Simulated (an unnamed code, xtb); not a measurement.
**Ranking isomers of C2H5FOSi**

3 gas-phase structures of C2H5FOSi, from a drawn sample of its isomers (lower ones may exist). Each was relaxed with GFN2-xTB:

A. `F[C@@H]1O[C@H]1[SiH3]`, a singlet
B. `F[C@@]1([SiH3])CO1`, a singlet
C. `F[C@@H]1O[C@@H]1[SiH3]`, a singlet

Which do you expect lowest at r2SCAN-D4/def2-SVP, and how would the others follow?

Calculated order at r2SCAN-D4/def2-SVP: C (0.000), A (0.022), B (0.066) eV. Less than 1 kcal/mol parts C and A, so the order within that pair means little.

Energies above the lowest of each column, in eV; the last columns are at PBE-D3(BJ)/def2-SVP geometries:

```tsv
structure	GFN2-xTB	HF/STO-3G	r2SCAN-D4/def2-SVP	PBE-D3(BJ)/def2-SVP	CCSD(T)/def2-SVP + ΔMP2/def2-TZVPP
C	0.000	0.054	0.000	0.000	0.000
A	0.034	0.045	0.022	0.019	0.007
B	0.047	0.000	0.066	0.068	0.070
```

CCSD(T)/def2-SVP + ΔMP2/def2-TZVPP puts C lowest, with A within 1 kcal/mol; HF/STO-3G picks B. ΔMP2 is the change of the MP2 energy from the smaller to the larger basis.

Programs: unnamed code, xtb 6.7.1.

Wall time of the runs with 10 atoms in the input: unnamed code (18 runs), 0.49 s to 3.1 min each. They ran on 2 threads of AMD EPYC (Zen 3). The times give a sense of scale. The hosts were shared, so the times are rough. The unnamed code was a development build.
